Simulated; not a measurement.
`CC(C)B(N)C(C)C`, relaxed with RKS PBE0-D4/def2-TZVP from a PBE-D4/def2-SVP geometry. The force threshold is 0.005 eV/Å; the program also tests the step.

The species carries charge 0 and has multiplicity 1.

Start:

```xyz
24

C    -1.518   -1.496   -1.134
C    -0.546   -1.046   -0.030
C     0.254   -2.240    0.526
B     0.449    0.109   -0.527
N     1.239   -0.119   -1.668
C     0.570    1.505    0.243
C    -0.759    2.278    0.151
C     0.986    1.298    1.710
H    -0.979   -1.919   -2.010
H    -2.214   -2.286   -0.776
H    -2.134   -0.653   -1.511
H    -1.158   -0.640    0.807
H    -0.414   -3.040    0.914
H     0.893   -2.701   -0.258
H     0.928   -1.938    1.355
H     1.904    0.565   -2.030
H     1.206   -0.980   -2.215
H     1.357    2.123   -0.251
H    -1.046    2.488   -0.900
H    -1.591    1.705    0.612
H    -0.703    3.253    0.683
H     0.244    0.678    2.257
H     1.968    0.789    1.797
H     1.062    2.265    2.254
```

```csv
step,energy (eV),largest force (eV/Å),largest move (Å)
1,-8644.1647,0.614,0.000
2,-8644.2461,0.159,0.028
3,-8644.2531,0.025,0.015
4,-8644.2533,0.014,0.015
5,-8644.2536,0.009,0.019
6,-8644.2541,0.089,0.139
7,-8644.2552,0.063,0.017
8,-8644.2565,0.051,0.072
9,-8644.2573,0.092,0.154
10,-8644.2578,0.061,0.027
11,-8644.2581,0.024,0.015
12,-8644.2581,0.050,0.010
13,-8644.2582,0.016,0.024
14,-8644.2583,0.013,0.019
15,-8644.2583,0.010,0.010
16,-8644.2583,0.003,0.002
```

End:

```xyz
24

C    -1.425   -1.656   -1.176
C    -0.578   -1.031   -0.072
C     0.250   -2.112    0.632
B     0.382    0.133   -0.574
N     1.023    0.011   -1.809
C     0.618    1.452    0.278
C    -0.632    2.331    0.176
C     0.950    1.183    1.743
H    -0.803   -2.150   -1.931
H    -2.097   -2.423   -0.776
H    -2.038   -0.912   -1.692
H    -1.263   -0.610    0.675
H    -0.393   -2.903    1.031
H     0.952   -2.581   -0.065
H     0.834   -1.710    1.463
H     1.668    0.699   -2.159
H     0.881   -0.762   -2.437
H     1.454    2.016   -0.159
H    -0.865    2.591   -0.860
H    -1.507    1.822    0.592
H    -0.505    3.265    0.733
H     0.149    0.621    2.233
H     1.873    0.607    1.855
H     1.075    2.118    2.298
```

Run time 28 s (4 threads of an AMD EPYC 7R13 on a shared host and a share of an NVIDIA H100 80 GB); peak host memory 0.98 GiB.
